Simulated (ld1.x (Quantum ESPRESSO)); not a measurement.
# An all-electron radial function and its pseudo partner (Po (Z = 84))

Columns: radius, all-electron u(r) and pseudo u(r) of the 6p shell (level -5.79 eV) of polonium in the configuration [Xe] 4f14 5d10 6s1.75 6p4.25; PBE, scalar-relativistic, TM scheme, ld1.x (Quantum ESPRESSO) 7.5.

```
r (bohr)  all-electron  pseudo
   0.098       -0.1102  0.0025
   0.195        0.0087  0.0097
   0.292        0.1970  0.0215
   0.390        0.1210  0.0377
   0.488       -0.0679  0.0576
   0.585       -0.2260  0.0806
   0.682       -0.3051  0.1062
   0.780       -0.3057  0.1345
   0.878       -0.2466  0.1651
   0.975       -0.1521  0.1980
   1.072       -0.0404  0.2339
   1.170        0.0764  0.2737
   1.268        0.1882  0.3177
   1.365        0.2890  0.3654
   1.463        0.3783  0.4169
   1.560        0.4535  0.4694
   1.658        0.5162  0.5209
   1.755        0.5660  0.5668
   1.852        0.6048  0.6048
   1.950        0.6339  0.6339
   2.047        0.6538  0.6538
   2.145        0.6663  0.6663
   2.242        0.6721  0.6721
   2.340        0.6723  0.6723
   2.438        0.6678  0.6678
   2.535        0.6594  0.6594
```

(1) How many radial nodes do the two functions have?

(2) At about which radius was the pseudo-wave matched?

(3) Is the pseudo-wave norm-conserving?

## Answers

(1) The all-electron 6p function has n − l − 1 = 4 (the table is too coarse to show those close to the nucleus); the pseudo-wave has 0, since the states of the same l below it are removed with the core.

(2) 1.95 bohr. The columns agree to 0.0005 from 1.85 bohr on; several derivatives are matched, so the curves merge somewhat inside the radius.

(3) Yes: the TM scheme keeps the norm inside the radius equal to the all-electron one, which fixes the energy derivative of the logarithmic derivative at the level.

Run time: the calculation behind this took 3.1 s of wall time on one thread (processor not recorded).
